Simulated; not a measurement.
mercury atom (Hg), singlet (core potentials on Hg).

Here is a job for the program.
Input:
```yaml
crystal:
  periodic: [false, false, false]
  atoms:
    - {symbol: Hg, position_ang: [0.00000000, 0.00000000, 0.00000000]}
basis:
  gaussian:
    orbitals: def2-SVP
hamiltonian:
  xc: blyp
```

Task: What is the computed number of basis functions (BLYP/def2-SVP)?

Result: 32

Task: Give the total energy at the level BLYP/def2-SVP.

Result: -153.501826 Ha
